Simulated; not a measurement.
A geometry relaxed with PBE0-D3(BJ)/def2-TZVP run with an electronic-structure code, charge 0, multiplicity 1:

```xyz
7

N     -1.5127    -0.2238    -0.2418
Ge    -0.9148     1.4136     0.3018
Al     1.4750     0.3825     0.2831
H     -2.4925    -0.4015    -0.4073
H     -0.9426    -1.0406    -0.4123
H      2.8891     1.0328     0.6454
H      1.4985    -1.1629    -0.1688
```

**Question.** Write the SMILES and the bond lengths and angles.

**Answer.** `[NH2][Ge][AlH2]`
Bonded distances (Å): N1–Ge2 1.826, N1–H4 1.009, N1–H5 1.011, Ge2–Al3 2.603, Al3–H6 1.598, Al3–H7 1.610. Angles (°): Ge2–N1–H4 121.6, Ge2–N1–H5 126.2, H4–N1–H5 112.2, N1–Ge2–Al3 86.7, Ge2–Al3–H6 130.5, Ge2–Al3–H7 113.3, H6–Al3–H7 116.2.
